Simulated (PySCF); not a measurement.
Constitutional and geometric isomers with formula H8Si5. Gas-phase values, no solvent. One relaxed conformer stands for each flexible species; it need not be the lowest. Strings in code marks are SMILES.

The HOMO–LUMO gap from two functionals at the same geometries (r2SCAN-D4/def2-TZVP), both in PySCF: PBE-D3(BJ)/def2-TZVP and r2SCAN-D4/def2-TZVP. 

```tsv
species	PBE-D3(BJ)/def2-TZVP (eV)	r2SCAN-D4/def2-TZVP (eV)
`[SiH2]=[Si]1[SiH2][SiH2][SiH2]1`	2.18	2.40
`[SiH3][SiH2][Si]1=[SiH][SiH2]1` (Si–Si–Si–Si torsion 94°)	2.51	2.78
`[SiH2]1[Si](=[Si]1[SiH3])[SiH3]`	2.42	2.66
```

Over these rows, drawn at random from the members with no instability flagged (it was tested for open shells, ions and some series alone), PBE minus r2SCAN-D4: mean -0.24 eV, from -0.27 eV to -0.22 eV.
